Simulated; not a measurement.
Fm17+, configuration [Hg] 5f3 (the NIST ground configuration). Method: Dirac Kohn-Sham, relativistic LDA (MacDonald-Vosko exchange, VWN5 correlation), spin-unpolarised, spherical densities, finite nucleus; open shells fill j = l - 1/2 first; Fermi nuclear charge, rms radius 5.89 fm (estimated from 0.836 A^(1/3) + 0.57 fm); computed with a radial shooting solver on a logarithmic mesh with Libxc functionals.

Spin-orbit splittings of the eigenvalues, e(l+1/2) - e(l-1/2), with zeta = 2 splitting/(2l+1) and mean radii in bohr:

shell  occ.  splitting (eV)  zeta (eV)  <r> j=l-1/2  <r> j=l+1/2
2p        6            5745       3830      0.03974      0.05106
3p        6            1355      903.1       0.1214       0.1416
3d       10           262.2      104.9       0.1214       0.1272
4p        6           369.5      246.3       0.2766       0.3151
4d       10           66.18      26.47       0.3083       0.3193
4f       14           18.55      5.301       0.3010       0.3062
5p        6               ?          ?       0.5765       0.6496
5d       10           16.08      6.432       0.6930       0.7145
5f        3           3.443     0.9838       0.8172       0.8276

Estimate the 5p splitting.

Answer. 100.6 eV (zeta = 67.04 eV).

Timing: the run behind this took 0.16 s (wall time) on one thread (processor not recorded).
